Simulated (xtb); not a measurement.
xtb input (GFN1-xTB):

```bash
xtb mol.xyz --gfn 1 --opt tight --chrg 0 --uhf 1
```
mol.xyz:
```
2

Ba    -0.00000000    -0.00000000    -0.30023527
F      0.00000000     0.00000000     1.86813054
```

End of the output:

```
         :::::::::::::::::::::::::::::::::::::::::::::::::::::
         ::                     SUMMARY                     ::
         :::::::::::::::::::::::::::::::::::::::::::::::::::::
         :: total energy              -5.678887415417 Eh    ::
         :: gradient norm              0.000111917341 Eh/a0 ::
         :: HOMO-LUMO gap              1.530488363660 eV    ::
         ::.................................................::
         :: SCC energy                -5.681531110297 Eh    ::
         :: -> electrostatic           0.095851858415 Eh    ::
         :: repulsion energy           0.002845142682 Eh    ::
         :: dispersion energy         -0.000201447801 Eh    ::
         :: halogen bond corr.         0.000000000000 Eh    ::
         :: add. restraining           0.000000000000 Eh    ::
         :: total charge              -0.000000000000 e     ::
         :::::::::::::::::::::::::::::::::::::::::::::::::::::

           -------------------------------------------------
          |                Property Printout                |
           -------------------------------------------------

    * Orbital Energies and Occupations

         #    Occupation            Energy/Eh            Energy/eV
      -------------------------------------------------------------
         1        2.0000           -0.6348159             -17.2742
         2        2.0000           -0.3665836              -9.9752
         3        2.0000           -0.3665836              -9.9752
         4        2.0000           -0.3641330              -9.9086
         5        1.0000           -0.2574877              -7.0066 (HOMO)
         6                         -0.2012432              -5.4761 (LUMO)
         7                         -0.2012432              -5.4761
         8                         -0.1985183              -5.4020
         9                         -0.1259825              -3.4282
        10                         -0.1259825              -3.4282
        11                         -0.0989989              -2.6939
        12                         -0.0989989              -2.6939
        13                         -0.0201789              -0.5491
      -------------------------------------------------------------
                  HL-Gap            0.0562444 Eh            1.5305 eV
             Fermi-level           -0.2702522 Eh           -7.3539 eV

  Mulliken/CM5 charges         n(s)   n(p)   n(d)
     1Ba    0.61522  0.82748   1.026  0.027  0.332
     2F    -0.61522 -0.82748   1.881  5.734  0.000

Wiberg/Mayer (AO) data.
largest (>0.10) Wiberg bond orders for each atom

 ---------------------------------------------------------------------------
     #   Z sym  total        # sym  WBO       # sym  WBO       # sym  WBO
 ---------------------------------------------------------------------------
     1  56 Ba   0.726 --     2 F    0.726
     2   9 F    0.726 --     1 Ba   0.726
 ---------------------------------------------------------------------------

Topologies differ in total number of bonds
Writing topology from bond orders to xtbtopo.mol

 dipole moment from electron density (au)
     X       Y       Z
   0.0000  -0.0000  -3.2644  total (Debye):    8.297

           -------------------------------------------------
          |                Geometry Summary                 |
           -------------------------------------------------

      molecular mass/u    :      156.3252948
   center of mass at/Å    :        0.0000000       0.0000000      -0.0367111
  moments of inertia/u·Å² :        0.0000000E+00   0.7847090E+02   0.7847090E+02
rotational constants/cm⁻¹ :             Infinity   0.2148266E+00   0.2148266E+00

 * 1 selected distances

     #   Z          #   Z                                           value/Å
     0   0          0   0                                         0.0000000 (max)

 * 0 distinct bonds (by element types)

   Z      Z             #   av. dist./Å        max./Å        min./Å

optimized geometry written to: xtbopt.xyz

           -------------------------------------------------
          | TOTAL ENERGY               -5.678887415417 Eh   |
          | GRADIENT NORM               0.000111917341 Eh/α |
          | HOMO-LUMO GAP               1.530488363660 eV   |
Note: The following floating-point exceptions are signalling: IEEE_DIVIDE_BY_ZERO IEEE_DENORMAL
normal termination of xtb
           -------------------------------------------------

------------------------------------------------------------------------
------------------------------------------------------------------------
 total:
 SCF:
 ANC optimizer:
```
